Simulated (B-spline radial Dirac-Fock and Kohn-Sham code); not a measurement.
Binding energies of Th³⁹⁺

System: Th³⁹⁺, [Kr] 4d10 4f5; nuclear rms radius 5.7848 fm (A = 232).

Model: Dirac-Fock ΔSCF + Breit + QED. Program: a B-spline atomic structure program. The model has no electron correlation. Energies are counted from the vacuum level.

All terms are in eV, carry their sign (relaxation lowers the binding energy) and add up to the binding energy; ⟨r⟩ is the mean radius of the orbital in the initial state.

```
subshell  −ε (Koopmans)  relaxation    Breit  self-energy  vacuum polarisation  binding energy  ⟨r⟩ (bohr)
       K       111977.2      -77.81  -444.83      -312.44                75.55        111217.7       0.014
      L1        22176.8      -37.40   -55.35       -50.33                11.68         22045.4       0.058
      L2        21398.2      -42.91   -91.08        -3.90                 1.25         21261.6       0.048
      L3        17960.5      -37.41   -49.96        -4.59                -0.35         17868.2       0.057
      M1         6766.0      -13.71   -11.47       -11.95                 2.75          6731.6       0.151
      M2         6415.5      -14.98   -18.91        -1.25                 0.33          6380.7       0.142
      M3         5611.7      -12.70    -9.93        -1.25                -0.10          5587.7       0.160
      M4         5059.3      -15.53    -8.55         0.73                -0.12          5035.8       0.138
      M5         4895.6      -14.72    -5.81         0.31                -0.11          4875.3       0.143
      N1         2749.0       -2.65    -3.28        -3.50                 0.81          2740.4       0.319
      N2         2589.8       -2.80    -5.27        -0.35                 0.10          2581.5       0.316
      N3         2355.7       -2.21    -2.66        -0.36                -0.03          2350.5       0.344
      N4         2100.5       -2.48    -2.12         0.19                -0.03          2096.1       0.336
      N5         2054.6       -2.27    -1.36         0.08                -0.03          2051.0       0.344
    N6,7         1745.9       -2.77    -0.31         0.15                -0.02          1742.9       0.322
```

For the deepest level, K (1s), the Breit terms make up -0.400 % of the binding energy, QED -0.213 % and orbital relaxation -0.070 %.

Spin-orbit splittings: 2p 3393.4 eV, 3p 793.0 eV, 3d 160.5 eV, 4p 231.1 eV, 4d 45.07 eV.

Going to the tabulated ground configuration of the next ion removes an electron from N6,7 (4f), computed at 1742.9 eV. NIST lists 1760 ± 90 eV as the ionisation energy of this species (theoretical), +17.07 eV from the computed value, within the stated uncertainty.
